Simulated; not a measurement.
Nudged elastic band run: CH₇BClN

Input file:

```yaml
crystal:
  periodic: [false, false, false]
  atoms:
    - { symbol: B, position_ang: [-0.015038, 0.217818, 0.051413] }
    - { symbol: "N", position_ang: [0.02821, 0.149133, 1.463595] }
    - { symbol: H, position_ang: [-0.805361, 0.238089, 2.034319] }
    - { symbol: H, position_ang: [0.881632, 0.299068, 1.987569] }
    - { symbol: H, position_ang: [1.040795, 0.272572, -0.512775] }
    - { symbol: C, position_ang: [-1.375303, 0.162862, -0.732545] }
    - { symbol: H, position_ang: [-1.399772, -0.729718, -1.374579] }
    - { symbol: H, position_ang: [-2.269399, 0.141723, -0.096902] }
    - { symbol: H, position_ang: [-1.463548, 1.018789, -1.415684] }
    - { symbol: Cl, position_ang: [0.000623, -3.126581, 1.826376] }
    - { symbol: H, position_ang: [0.04306, -1.830755, 1.604612] }
basis:
  gaussian: { orbitals: "6-31G*" }
hamiltonian:
  xc: b3lyp
  dispersion: d4
neb:
  order_check: false
  images: 5
  f_tol: 0.03
  max_iterations: 60
  final_atoms:
    - { symbol: B, position_ang: [0.05396924, -0.47071749, 0.08397796] }
    - { symbol: "N", position_ang: [-0.11161428, -0.22600619, 1.74355917] }
    - { symbol: H, position_ang: [-1.01962554, 0.18063237, 1.97533416] }
    - { symbol: H, position_ang: [0.61594705, 0.39109958, 2.10518531] }
    - { symbol: H, position_ang: [1.04824558, 0.1350626, -0.21887238] }
    - { symbol: C, position_ang: [-1.30905605, -0.02035929, -0.61677366] }
    - { symbol: H, position_ang: [-2.18606227, -0.57668543, -0.2546734] }
    - { symbol: H, position_ang: [-1.51019857, 1.05355193, -0.48012037] }
    - { symbol: H, position_ang: [-1.25320886, -0.19173457, -1.69766076] }
    - { symbol: Cl, position_ang: [0.37040791, -2.33731546, -0.02874389] }
    - { symbol: H, position_ang: [-0.03290519, -1.12452806, 2.22418686] }
  initial_path:
    images:
      - { positions_ang: [[-0.015038, 0.217818, 0.051413], [0.02821, 0.149133, 1.463595], [-0.805361, 0.238089, 2.034319], [0.881632, 0.299068, 1.987569], [1.040795, 0.272572, -0.512775], [-1.375303, 0.162862, -0.732545], [-1.399772, -0.729718, -1.374579], [-2.269399, 0.141723, -0.096902], [-1.463548, 1.018789, -1.415684], [0.000623, -3.126581, 1.826376], [0.04306, -1.830755, 1.604612]] }
      - { positions_ang: [[-0.01245859, 0.15522919, 0.03862047], [0.01852848, 0.07945069, 1.61269442], [-0.82707794, 0.03427638, 2.16607804], [0.87857121, 0.26715523, 2.14204442], [1.03418656, 0.207937, -0.53646151], [-1.38198371, 0.12205656, -0.74924545], [-1.5786228, -0.79007622, -1.11519833], [-2.18483713, 0.39199513, -0.20939997], [-1.37516403, 0.72812794, -1.56705802], [0.04229436, -2.76622303, 1.41627137], [0.0524626, -1.61692887, 1.63705356]] }
      - { positions_ang: [[-0.00987919, 0.09264039, 0.02582793], [0.00884696, 0.00976838, 1.76179383], [-0.84879489, -0.16953623, 2.29783708], [0.87551042, 0.23524247, 2.29651985], [1.02757812, 0.14330199, -0.56014802], [-1.38866441, 0.08125112, -0.76594591], [-1.75747361, -0.85043445, -0.85581766], [-2.10027527, 0.64226726, -0.32189793], [-1.28678006, 0.43746687, -1.71843204], [0.08396572, -2.40586506, 1.00616675], [0.0618652, -1.40310275, 1.66949512]] }
      - { positions_ang: [[-0.00729978, 0.03005158, 0.0130354], [-0.00083456, -0.05991393, 1.91089325], [-0.87051183, -0.37334885, 2.42959612], [0.87244963, 0.2033297, 2.45099527], [1.02096968, 0.07866699, -0.58383453], [-1.39534512, 0.04044568, -0.78264636], [-1.93632441, -0.91079267, -0.59643699], [-2.0157134, 0.8925394, -0.4343959], [-1.19839609, 0.14680581, -1.86980606], [0.12563708, -2.04550709, 0.59606212], [0.07126779, -1.18927662, 1.70193669]] }
      - { positions_ang: [[0.01312323, -0.13687144, 0.03668292], [-0.03776113, -0.11527802, 1.85511522], [-0.9202164, -0.18868844, 2.27817547], [0.78694877, 0.26591966, 2.33572528], [1.03006165, 0.09746553, -0.46218048], [-1.3665821, 0.02017736, -0.72735546], [-2.01957036, -0.79942359, -0.48251579], [-1.84720846, 0.94621024, -0.44963739], [-1.21666701, 0.03395902, -1.81242429], [0.20722735, -2.14277654, 0.38779345], [0.03654347, -1.16769377, 1.87602008]] }
      - { positions_ang: [[0.03354623, -0.30379447, 0.06033044], [-0.0746877, -0.1706421, 1.79933719], [-0.96992097, -0.00402804, 2.12675481], [0.70144791, 0.32850962, 2.2204553], [1.03915361, 0.11626407, -0.34052643], [-1.33781908, -9.097e-05, -0.67206456], [-2.10281632, -0.68805451, -0.3685946], [-1.67870352, 0.99988109, -0.46487888], [-1.23493794, -0.07888777, -1.75504252], [0.28881763, -2.240046, 0.17952478], [0.00181914, -1.14611091, 2.05010347]] }
      - { positions_ang: [[0.05396924, -0.47071749, 0.08397796], [-0.11161428, -0.22600619, 1.74355917], [-1.01962554, 0.18063237, 1.97533416], [0.61594705, 0.39109958, 2.10518531], [1.04824558, 0.1350626, -0.21887238], [-1.30905605, -0.02035929, -0.61677366], [-2.18606227, -0.57668543, -0.2546734], [-1.51019857, 1.05355193, -0.48012037], [-1.25320886, -0.19173457, -1.69766076], [0.37040791, -2.33731546, -0.02874389], [-0.03290519, -1.12452806, 2.22418686]] }
```

Launched with:

```bash
$ dft run input.yaml --threads 1 --pin off --max-ram 2048MiB --backend cpu --events-out ev --progress --plain --runs-dir out
```

Output, in part (warnings, iteration lines, the closing report on the highest movable image, with atoms numbered from 0):

```
NEB end point (image 0): max|allowed force component| = 2.709e-2 eV/Å (the criterion of neb.relax_end_points is 1.000e-2)
NEB end point (image 6): max|allowed force component| = 1.225e-2 eV/Å (the criterion of neb.relax_end_points is 1.000e-2)
NEB iter   1: max|band force component| = 7.279e0 eV/Å  barrier→ = 3.2174 eV  barrier← = 3.7376 eV  Δτ_max = 0.2000 Å  (175 SCF iters)
NEB iter   2: max|band force component| = 3.446e0 eV/Å  barrier→ = 1.6261 eV  barrier← = 2.1464 eV  Δτ_max = 0.1905 Å  (138 SCF iters)
NEB iter   3: max|band force component| = 3.935e0 eV/Å  barrier→ = 1.1038 eV  barrier← = 1.6240 eV  Δτ_max = 0.1025 Å  (133 SCF iters)
NEB iter   4: max|band force component| = 1.622e0 eV/Å  barrier→ = 0.8619 eV  barrier← = 1.3821 eV  Δτ_max = 0.1968 Å  (134 SCF iters)
NEB iter   5: max|band force component| = 5.495e-1 eV/Å  barrier→ = 0.6744 eV  barrier← = 1.1946 eV  Δτ_max = 0.0949 Å  (129 SCF iters)
NEB iter   6: max|band force component| = 3.821e-1 eV/Å  barrier→ = 0.6308 eV  barrier← = 1.1510 eV  CI = image 3  Δτ_max = 0.0584 Å  (125 SCF iters)
NEB iter   7: max|band force component| = 2.467e-1 eV/Å  barrier→ = 0.6164 eV  barrier← = 1.1367 eV  CI = image 3  Δτ_max = 0.0868 Å  (124 SCF iters)
NEB iter   8: max|band force component| = 8.988e-2 eV/Å  barrier→ = 0.6150 eV  barrier← = 1.1353 eV  CI = image 3  Δτ_max = 0.0549 Å  (122 SCF iters)
NEB iter   9: max|band force component| = 9.077e-2 eV/Å  barrier→ = 0.6145 eV  barrier← = 1.1347 eV  CI = image 3  Δτ_max = 0.0275 Å  (123 SCF iters)
NEB iter  10: max|band force component| = 6.898e-2 eV/Å  barrier→ = 0.6139 eV  barrier← = 1.1341 eV  CI = image 3  Δτ_max = 0.0275 Å  (123 SCF iters)
NEB iter  11: max|band force component| = 4.551e-2 eV/Å  barrier→ = 0.6136 eV  barrier← = 1.1338 eV  CI = image 3  Δτ_max = 0.0275 Å  (122 SCF iters)
NEB iter  12: max|band force component| = 5.070e-2 eV/Å  barrier→ = 0.6126 eV  barrier← = 1.1328 eV  CI = image 3  Δτ_max = 0.0137 Å  (121 SCF iters)
NEB iter  13: max|band force component| = 4.433e-2 eV/Å  barrier→ = 0.6120 eV  barrier← = 1.1323 eV  CI = image 3  Δτ_max = 0.0137 Å  (109 SCF iters)
NEB iter  14: max|band force component| = 3.616e-2 eV/Å  barrier→ = 0.6115 eV  barrier← = 1.1317 eV  CI = image 3  Δτ_max = 0.0137 Å  (117 SCF iters)
NEB iter  15: max|band force component| = 3.812e-2 eV/Å  barrier→ = 0.6109 eV  barrier← = 1.1312 eV  CI = image 3  Δτ_max = 0.0137 Å  (117 SCF iters)
NEB iter  16: max|band force component| = 4.059e-2 eV/Å  barrier→ = 0.6104 eV  barrier← = 1.1306 eV  CI = image 3  Δτ_max = 0.0137 Å  (111 SCF iters)
NEB iter  17: max|band force component| = 4.304e-2 eV/Å  barrier→ = 0.6098 eV  barrier← = 1.1300 eV  CI = image 3  Δτ_max = 0.0275 Å  (110 SCF iters)
NEB iter  18: max|band force component| = 4.843e-2 eV/Å  barrier→ = 0.6085 eV  barrier← = 1.1287 eV  CI = image 3  Δτ_max = 0.0549 Å  (125 SCF iters)
NEB iter  19: max|band force component| = 6.036e-2 eV/Å  barrier→ = 0.6057 eV  barrier← = 1.1259 eV  CI = image 3  Δτ_max = 0.0549 Å  (129 SCF iters)
NEB iter  20: max|band force component| = 7.109e-2 eV/Å  barrier→ = 0.6027 eV  barrier← = 1.1229 eV  CI = image 3  Δτ_max = 0.0549 Å  (128 SCF iters)
NEB iter  21: max|band force component| = 7.914e-2 eV/Å  barrier→ = 0.5994 eV  barrier← = 1.1197 eV  CI = image 3  Δτ_max = 0.0549 Å  (128 SCF iters)
NEB iter  22: max|band force component| = 8.211e-2 eV/Å  barrier→ = 0.5960 eV  barrier← = 1.1162 eV  CI = image 3  Δτ_max = 0.0275 Å  (128 SCF iters)
NEB iter  23: max|band force component| = 7.934e-2 eV/Å  barrier→ = 0.5943 eV  barrier← = 1.1145 eV  CI = image 3  Δτ_max = 0.0275 Å  (130 SCF iters)
NEB iter  24: max|band force component| = 8.650e-2 eV/Å  barrier→ = 0.5926 eV  barrier← = 1.1129 eV  CI = image 3  Δτ_max = 0.0137 Å  (129 SCF iters)
NEB iter  25: max|band force component| = 7.490e-2 eV/Å  barrier→ = 0.5918 eV  barrier← = 1.1120 eV  CI = image 3  Δτ_max = 0.0275 Å  (113 SCF iters)
NEB iter  26: max|band force component| = 6.963e-2 eV/Å  barrier→ = 0.5901 eV  barrier← = 1.1103 eV  CI = image 3  Δτ_max = 0.0548 Å  (125 SCF iters)
NEB iter  27: max|band force component| = 5.693e-2 eV/Å  barrier→ = 0.5869 eV  barrier← = 1.1071 eV  CI = image 3  Δτ_max = 0.1093 Å  (128 SCF iters)
NEB iter  28: max|band force component| = 6.481e-2 eV/Å  barrier→ = 0.5819 eV  barrier← = 1.1021 eV  CI = image 3  Δτ_max = 0.0549 Å  (127 SCF iters)
NEB iter  29: max|band force component| = 6.172e-2 eV/Å  barrier→ = 0.5802 eV  barrier← = 1.1004 eV  CI = image 3  Δτ_max = 0.0549 Å  (127 SCF iters)
NEB iter  30: max|band force component| = 9.254e-2 eV/Å  barrier→ = 0.5790 eV  barrier← = 1.0992 eV  CI = image 3  Δτ_max = 0.0275 Å  (126 SCF iters)
NEB iter  31: max|band force component| = 9.950e-2 eV/Å  barrier→ = 0.5787 eV  barrier← = 1.0989 eV  CI = image 3  Δτ_max = 0.0137 Å  (129 SCF iters)
NEB iter  32: max|band force component| = 7.638e-2 eV/Å  barrier→ = 0.5786 eV  barrier← = 1.0988 eV  CI = image 3  Δτ_max = 0.0137 Å  (115 SCF iters)
NEB iter  33: max|band force component| = 2.978e-2 eV/Å  barrier→ = 0.5785 eV  barrier← = 1.0987 eV  CI = image 3  Δτ_max = 0.0000 Å  (243 SCF iters)
Total energy: -15841.36813939 eV, -582.1595414574 hartree
Atom 0 at    -0.049441     0.078297     0.190718 Å, force     0.001431    -0.006562    -0.001044 eV/Å
Atom 1 at    -0.090194    -0.206306     1.678242 Å, force    -0.003331     0.000568     0.000048 eV/Å
Atom 2 at    -0.995574    -0.140821     2.141754 Å, force    -0.000372     0.000294    -0.000079 eV/Å
Atom 3 at     0.646859     0.196430     2.253871 Å, force     0.001928    -0.000156    -0.001712 eV/Å
Atom 4 at     1.009279     0.426851    -0.221516 Å, force    -0.000689     0.002234     0.000759 eV/Å
Atom 5 at    -1.377975     0.094246    -0.617260 Å, force     0.004502     0.016699     0.009659 eV/Å
Atom 6 at    -2.191419    -0.475576    -0.154767 Å, force    -0.002422    -0.001867    -0.001330 eV/Å
Atom 7 at    -1.713399     1.140489    -0.715807 Å, force    -0.003453    -0.006044    -0.002782 eV/Å
Atom 8 at    -1.226781    -0.280443    -1.633883 Å, force     0.001165    -0.002934    -0.002700 eV/Å
Atom 9 at     0.489614    -2.645358     0.447797 Å, force     0.000531    -0.002876     0.001513 eV/Å
Atom 10 at     0.164930    -1.374809     1.466250 Å, force     0.000710     0.000643    -0.002333 eV/Å
Dipole moment:    -0.397004     1.201647     0.622774 e Å
```

It converged. The profile has 2 maxima (images 1, 3) with wells between them (image 2): this band takes more than one step, which may be the mechanism or a detour left from its start path. A vibrational analysis at the climbing image gives one clearly imaginary mode, 749i cm⁻¹: a first-order saddle point. The orbitals stay closed-shell, which can raise the energy where a bond breaks towards radicals; this wasn't checked here.

Final band (atoms are numbered from 1 in the order of the input):

```json
{"image": "0", "path coordinate (Å)": "0.00", "energy (kJ/mol)": "0.0", "Cl10–H11 (Å)": "1.32", "B1–Cl10 (Å)": "3.79", "N2–H11 (Å)": "1.98"}
{"image": "1", "path coordinate (Å)": "1.33", "energy (kJ/mol)": "3.7", "Cl10–H11 (Å)": "1.32", "B1–Cl10 (Å)": "3.73", "N2–H11 (Å)": "1.98"}
{"image": "2", "path coordinate (Å)": "2.66", "energy (kJ/mol)": "1.5", "Cl10–H11 (Å)": "1.31", "B1–Cl10 (Å)": "3.78", "N2–H11 (Å)": "1.98"}
{"image": "3", "path coordinate (Å)": "3.98", "energy (kJ/mol)": "55.8", "Cl10–H11 (Å)": "1.66", "B1–Cl10 (Å)": "2.79", "N2–H11 (Å)": "1.21"}
{"image": "4", "path coordinate (Å)": "4.46", "energy (kJ/mol)": "20.4", "Cl10–H11 (Å)": "1.91", "B1–Cl10 (Å)": "2.35", "N2–H11 (Å)": "1.06"}
{"image": "5", "path coordinate (Å)": "4.94", "energy (kJ/mol)": "-39.0", "Cl10–H11 (Å)": "2.24", "B1–Cl10 (Å)": "1.97", "N2–H11 (Å)": "1.02"}
{"image": "6", "path coordinate (Å)": "5.42", "energy (kJ/mol)": "-50.2", "Cl10–H11 (Å)": "2.59", "B1–Cl10 (Å)": "1.90", "N2–H11 (Å)": "1.02"}
```

The run took 7.7 min on 1 thread of Arm Neoverse V2, on a shared host, peak memory 0.16 GiB.
